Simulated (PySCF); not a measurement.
## Distorted geometries of [La(C4H4)]+

[La(C4H4)]+ (singlet). PySCF 2.14.0, RKS PBE0, La def2-SVP with ECP46, C def2-SVP, H def2-SVP; non-relativistic Hamiltonian with scalar-relativistic core potentials where named; density fitting; no spin-orbit coupling. Relaxed geometry:

```xyz
9

La    0.0000    0.0000   -0.5726
C     1.0236    0.0000    1.7388
C     0.0000    1.0236    1.7388
C    -1.0236    0.0000    1.7388
C     0.0000   -1.0236    1.7388
H     2.1063    0.0000    1.8834
H     0.0000    2.1063    1.8834
H    -2.1063    0.0000    1.8834
H     0.0000   -2.1063    1.8834
```

Task: Order these distorted geometries by energy above the relaxed one, lowest first.
A.
```xyz
9

La    0.0073   -0.0389   -0.5391
C     0.9893   -0.0688    1.7010
C     0.0264    1.0104    1.7053
C    -1.0042   -0.0347    1.7146
C     0.0150   -0.9741    1.7466
H     2.0762    0.0177    1.8745
H    -0.0041    2.1175    1.9016
H    -2.1166    0.0562    1.9149
H     0.0107   -2.0852    1.8966
```
B.
```xyz
9

La   -0.1204    0.0585   -0.6476
C     0.9370   -0.0745    2.0044
C     0.0826    0.8987    1.7132
C    -1.0386    0.0123    1.4633
C    -0.0261   -0.8277    1.7151
H     2.3886   -0.0160    2.0220
H    -0.0100    1.9254    1.5524
H    -1.9854    0.2022    2.0314
H    -0.2277   -2.1789    2.0619
```
C.
```xyz
9

La    0.0287   -0.1343   -0.6319
C     0.8438    0.0923    1.8485
C    -0.0250    1.0247    1.7111
C    -0.9781   -0.1639    1.6510
C     0.2785   -0.8322    1.9561
H     1.9764   -0.0258    1.9348
H    -0.0033    2.1362    1.7594
H    -2.1624   -0.0626    1.9339
H     0.0414   -2.0344    1.7532
```

Result: A (0.54 eV), B (5.06 eV), C (7.05 eV).

Task: Which forces (eV/Å) act in the one that lies 7.05 eV up?

Result: 
```
La   -0.25   0.33   2.36
C    28.96  20.76  -0.94
C    -6.16   7.07  -3.01
C    -5.09   3.18  -0.29
C   -22.14 -33.72   0.93
H    -0.44   1.46  -0.29
H    -0.30  -0.78   0.30
H     3.00  -0.93  -0.34
H     2.43   2.62   1.29
```
Forces carry noise of the integration grid, about 0.01 to 0.03 eV/Å.

Timing: 4 timed runs behind this (inputs of 9 atoms) took 4.7 to 25 s of wall time each, on 2 threads of Arm Neoverse V1. The hosts were shared with other jobs, which can slow a run.
